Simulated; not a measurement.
All-electron atom: Cf LXXXIII in [Ne] 3s2 3p4. All-electron calculation, Dirac Kohn-Sham, SOGGA, spin-unpolarised, spherical densities, point nucleus; open shells fill j = l - 1/2 first. Program: a radial shooting solver on a logarithmic mesh with Libxc functionals.

Unscreened Slater integrals over Kohn-Sham orbitals (eV). Large and small components are both included. Empty in this configuration: 3d3/2.

\begin{tabular}{lr}
integral & value \\ \hline
F0(3p3/2,3p3/2) & 183.80 \\
F2(3p3/2,3p3/2) & 90.282 \\
F0(3p3/2,3p1/2) & 195.29 \\
G2(3p3/2,3p1/2) & 87.652 \\
F0(3p3/2,3s1/2) & 188.71 \\
G1(3p3/2,3s1/2) & 119.97 \\
F0(3p3/2,2p3/2) & 243.47 \\
F2(3p3/2,2p3/2) & 65.531 \\
G0(3p3/2,2p3/2) & 26.823 \\
G2(3p3/2,2p3/2) & 29.294 \\
F0(3p3/2,3d3/2) & 196.05 \\
F2(3p3/2,3d3/2) & 90.570 \\
G1(3p3/2,3d3/2) & 88.675 \\
G3(3p3/2,3d3/2) & 60.564 \\
F0(3p1/2,3p1/2) & 210.58 \\
F0(3p1/2,3s1/2) & 201.64 \\
G1(3p1/2,3s1/2) & 121.02 \\
F0(3p1/2,2p3/2) & 271.57 \\
G2(3p1/2,2p3/2) & 30.913 \\
F0(3p1/2,3d3/2) & 211.39 \\
G1(3p1/2,3d3/2) & 114.80 \\
F0(3s1/2,3s1/2) & 194.71 \\
F0(3s1/2,2p3/2) & 252.29 \\
G1(3s1/2,2p3/2) & 26.692 \\
F0(3s1/2,3d3/2) & 202.79 \\
G2(3s1/2,3d3/2) & 79.643 \\
F0(2p3/2,2p3/2) & 481.98 \\
F2(2p3/2,2p3/2) & 228.60 \\
F0(2p3/2,3d3/2) & 273.35 \\
F2(2p3/2,3d3/2) & 92.170 \\
G1(2p3/2,3d3/2) & 82.757 \\
G3(2p3/2,3d3/2) & 47.778 \\
F0(3d3/2,3d3/2) & 217.77 \\
F2(3d3/2,3d3/2) & 111.64 \\
\end{tabular}

The calculation behind this took 0.07 s on one thread (processor not recorded).
